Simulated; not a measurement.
In4+, 45 electrons, occupied as [Kr] 4d8.5 5d0.5 (fractional occupations, a model configuration).

Calculated with a radial shooting solver on a logarithmic mesh with Libxc functionals: Dirac Kohn-Sham, PBE, spin-unpolarised, spherical densities, finite nucleus; open shells fill j = l - 1/2 first; Fermi nuclear charge, rms radius 4.6156 fm.

Energy parts (hartree):
total: -5878.27944
kinetic: 6176.70578
electron-nucleus: -14176.94371
Hartree: 2280.15217
exchange-correlation: -158.19367

Orbitals (lengths in bohr, moments of r in powers of bohr; <r^-3> diverges for s and p1/2):
orbital	occ.	eigenvalue (hartree)	<r^-3>
1s1/2	2	-1021.272	-
2s1/2	2	-154.5909	-
2p1/2	2	-144.3033	-
2p3/2	4	-136.5537	4019
3s1/2	2	-30.95916	-
3p1/2	2	-26.80756	-
3p3/2	4	-25.40700	739.8
3d3/2	4	-18.06594	115.4
3d5/2	6	-17.77890	108.1
4s1/2	2	-6.34363	-
4p1/2	2	-4.97549	-
4p3/2	4	-4.72436	132.8
4d3/2	4	-2.57071	14.76
4d5/2	4.5	-2.53484	13.71
5d3/2	0.5	-0.90332	1.991
5d5/2	0	-0.89846	1.875

The highest occupied level is 5d3/2 at -24.581 eV. The electron density at the nucleus is 1.747e+05 e/bohr^3.

Time and hardware: the run behind this needed 0.12 s on one thread of Intel Xeon Platinum 8375C. The host was shared, so the time is rough.
